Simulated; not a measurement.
Isolated molecules relaxed with PBE0-D4/def2-TZVP; ΔE leaves out vibrations. CCSD(T)/CBS adds triple-zeta CCSD(T) − MP2 to the extrapolated MP2 energy (def2 sets, frozen cores). For Ga outer-core shells are correlated without core-valence functions, which leaves a few kJ/mol of doubt a bond. Scalar relativity is left out up to krypton. Each species was taken in one conformer, which may not be the lowest.

Consider the substitution at a C–Ga bond: `C[CH2][Ga]([F])[F]` + `OB(O)S` → `CCSB(O)O` + `[F][GaH][F]`.

`C[CH2][Ga]([F])[F]`:

Z-matrix (Å, degrees):
```
C
C 1 1.524
H 1 1.092 2 111.9
H 1 1.093 2 110.6 3 -119.9
H 1 1.092 2 111.9 3 120.2
Ga 2 1.948 1 114.5 3 -60.1
H 2 1.094 1 111.6 3 60.8
H 2 1.094 1 111.6 3 179.0
F 6 1.749 2 125.2 1 179.9
F 6 1.750 2 124.3 1 -0.1
```

`OB(O)S`:

Z-matrix (Å, degrees):
```
B
O 1 1.357
S 1 1.829 2 115.3
O 1 1.365 2 119.2 3 180.0
H 2 0.961 1 112.0 3 -180.0
H 3 1.342 1 96.9 2 -180.0
H 4 0.957 1 115.3 2 -180.0
```

`CCSB(O)O`:

```xyz
13

C    -1.312   -1.144    0.698
C     0.049   -1.354    0.070
S     0.353   -0.287   -1.372
B     0.798    1.293   -0.595
O     1.073    2.394   -1.357
O     0.875    1.398    0.760
H    -1.458   -1.844    1.526
H    -2.110   -1.304   -0.029
H    -1.403   -0.130    1.091
H     0.155   -2.372   -0.310
H     0.850   -1.181    0.789
H     0.996    2.248   -2.302
H     1.135    2.283    1.031
```

`[F][GaH][F]`:

Cartesian coordinates in Å:
```
F 1.136 1.205 -0.311
Ga -0.101 0.022 0.005
F 0.564 -1.572 0.222
H -1.600 0.346 0.084
```

```json
{"species": "`C[CH2][Ga]([F])[F]`", "CCSD(T)/CBS(def2) energy (Eh)": "-2202.73789"}
{"species": "`OB(O)S`", "CCSD(T)/CBS(def2) energy (Eh)": "-574.86140"}
{"species": "`CCSB(O)O`", "CCSD(T)/CBS(def2) energy (Eh)": "-653.38346"}
{"species": "`[F][GaH][F]`", "CCSD(T)/CBS(def2) energy (Eh)": "-2124.20216"}
```

Problem. Work out ΔE.

Solution. ΔE = (-653.38346) + (-2124.20216) − (-2202.73789) − (-574.86140) = 0.01367 Eh = +35.9 kJ/mol.

Largest T1 diagnostic among the species: 0.015.

The D4 term adds −4.9 kJ/mol with B3LYP and −2.8 kJ/mol with PBE0; it sums over pairs of atoms, weighted by their polarisabilities, and B3LYP, whose exchange is more repulsive, gets the larger term.

B3LYP here is the variant with VWN-RPA as its local correlation; programs differ in this.

Wall times of runs on species here (4 to 13 atoms): PBE0-D4/def2-TZVP relaxation (4 runs), 4.8 to 52 s each on 2 to 4 threads, plus one NVIDIA H100 GPU for one of the runs; PBE0-D4/def2-TZVP vibrational analysis (3 runs), 9 s to 2.6 min each on 2 to 4 threads. They ran on various AMD EPYC and Arm Neoverse processors (where recorded). Some hosts and some GPUs were shared, so the times are rough. The program was a development build.
